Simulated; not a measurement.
Results of a calculation; reference values are marked as such.
Species: Sr8+. Configuration: [Ar] 3d9 4s2 4d1 (not the ground configuration). Code: a radial shooting solver on a logarithmic mesh with Libxc functionals. Model: non-relativistic Kohn-Sham, Tao-Mo meta-GGA, spin-unpolarised, spherical densities, point nucleus; meta-GGA in the generalised Kohn-Sham scheme; relativity is left out, which matters for an element this heavy.

Unscreened Slater integrals over Kohn-Sham orbitals (cm^-1).

F0(4d,4d): 137520
F2(4d,4d): 71909
F4(4d,4d): 48675
F0(4d,4s): 148870
G2(4d,4s): 72978
F0(4d,3d): 180440
F2(4d,3d): 41398
F4(4d,3d): 19291
G0(4d,3d): 14682
G2(4d,3d): 16722
G4(4d,3d): 12643
F0(4d,3p): 178910
F2(4d,3p): 40410
G1(4d,3p): 10243
G3(4d,3p): 10066
F0(4s,4s): 164570
F0(4s,3d): 207610
G2(4s,3d): 18266
F0(4s,3p): 206690
G1(4s,3p): 17401
F0(3d,3d): 418000
F2(3d,3d): 205410
F4(3d,3d): 130390
F0(3d,3p): 406090
F2(3d,3p): 196680
G1(3d,3p): 231200
G3(3d,3p): 146390
F0(3p,3p): 400080
F2(3p,3p): 202070

Derived for the open shells (J is the average intra-shell exchange parameter used in DFT+U). 3d: Racah B = F2/49 - 5 F4/441 = 2714 cm^-1, C = 35 F4/441 = 10350 cm^-1, C/B = 3.81, F4/F2 = 0.635, J = (F2 + F4)/14 = 23990 cm^-1. 4d: Racah B = F2/49 - 5 F4/441 = 915.7 cm^-1, C = 35 F4/441 = 3863 cm^-1, C/B = 4.22, F4/F2 = 0.677, J = (F2 + F4)/14 = 8613 cm^-1.

Run time: the calculation behind this took 0.08 s of wall time on one thread (processor not recorded).
